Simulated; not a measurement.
Reactions of `FC([SiH3])[TeH]`.

Gas-phase electronic energies from the program, PBE0-D4/def2-TZVP geometries. CCSD(T)/CBS adds triple-zeta CCSD(T) − MP2 to the extrapolated MP2 energy (def2 sets, frozen cores). This one scheme is used for every species. Functionals use def2-TZVPP. def2 core potentials past Kr. For Ge, Te outer-core shells are correlated without core-valence functions, which leaves a few kJ/mol of doubt a bond. Scalar relativity is left out up to krypton. One conformer a species, not always the lowest.

| reaction | HF/CBS(def2) (eV) | B2PLYP (eV) |
| --- | --- | --- |
| `FC([SiH3])[TeH]` + H₂O → `OC(F)[TeH]` + SiH₄ | 0.17 | 0.27 |
| `FC([SiH3])[TeH]` + H₂ → `FC[SiH3]` + H₂Te | -0.95 | -0.61 |
| `FC([SiH3])[TeH]` + `[SiH3][AlH][SH]` → `[SiH3][AlH][S][SiH3]` + `FC[TeH]` | -0.83 | -0.76 |
| `FC([SiH3])[TeH]` + `NBF` → `NB(F)[TeH]` + `FC[SiH3]` | -0.81 | -0.69 |
| `FC([SiH3])[TeH]` + `NCF` → `NC(F)[TeH]` + `FC[SiH3]` | 0.25 | 0.27 |
| `FC([SiH3])[TeH]` + `OBOCF` → `FCOBO[SiH3]` + `FC[TeH]` | -1.35 | -1.08 |
| `FC([SiH3])[TeH]` + CH₄ → `CC(F)[TeH]` + SiH₄ | 0.10 | 0.22 |
| `FC([SiH3])[TeH]` + `O[SiH](O)S` → `O[Si](O)(S)[TeH]` + `FC[SiH3]` | -1.02 | -0.96 |
| `FC([SiH3])[TeH]` + PH₃ → `P[TeH]` + `FC[SiH3]` | -0.83 | -0.68 |
| `FC([SiH3])[TeH]` + `C[O][GeH]([OH])[Cl]` → `C[O][GeH]([Cl])[O][SiH3]` + `FC[TeH]` | -1.49 | -1.22 |

Task: Give the CCSD(T)/CBS values in the same order. (An estimate is asked.)

Result: Computed: 0.42, -0.48, -0.77, -0.66, 0.31, -1.02, 0.24, -0.95, -0.63, -1.19 eV.

Largest T1 diagnostic: 0.013, for PH₃.

Wall times of runs on species here (2 to 13 atoms): PBE0-D4/def2-TZVPP single point (24 runs), 0.05 to 6 s each on 2 to 4 threads, plus one NVIDIA H100 GPU for one of the runs; PBE0-D4/def2-TZVP vibrational analysis (23 runs), 0.15 s to 3.5 min each on 2 to 4 threads. They ran on various AMD EPYC, Arm Neoverse and Intel Xeon processors (where recorded). Some hosts and some GPUs were shared with other jobs. The program was a development build.
